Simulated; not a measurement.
`C=[N][AlH][CH2]C` + SiH₄ → `C=[N][AlH][SiH3]` + ethane  (formal exchange of groups at the Al–C bond)

Program: an electronic-structure code. Geometries: PBE0-D4/def2-TZVP. ΔE: electronic, gas phase. CCSD(T)/CBS is the MP2 limit (def2-TZVPP, def2-QZVPP) plus CCSD(T) − MP2 in def2-TZVPP, frozen cores. This one scheme is used for every species. Each species was taken in one conformer, which may not be the lowest.

```
           species  CCSD/def2-TZVPP energy (Eh)
`C=[N][AlH][CH2]C`                   -415.54141
              SiH₄                   -291.43180
`C=[N][AlH][SiH3]`                   -627.32020
              `CC`                    -79.66211
```

**Question.** Work out ΔE.

**Answer.** ΔE = (-627.32020) + (-79.66211) − (-415.54141) − (-291.43180) = -0.00910 Eh = -23.9 kJ/mol. CCSD(T)/CBS gives -23.7 kJ/mol.

Largest T1 diagnostic among the species: 0.015.

From BLYP to BHLYP (50 % exact exchange), in def2-TZVPP and without D4, ΔE moves by +4.5 kJ/mol. Leaving LDA and LC-ωPBE aside and taking each functional with its dispersion term where it has one, the values, not all of them listed here, spread over 18.8 kJ/mol, from PBE-D4 to ωB97M-V. LDA lies +3.7 kJ/mol from PBE without D4.

Wall-clock times of runs on species here (5 to 13 atoms): PBE-D4/def2-TZVPP single point (4 runs), 0.6 to 2.8 s each on 2 to 4 threads; CCSD(T)/def2-QZVPP single point (2 runs), 12 s to 4.8 min each on 2 threads. They ran on Arm Neoverse V1 or Intel Xeon 6975P-C (where recorded). Some hosts were shared, so the times are rough. The program was a development build.
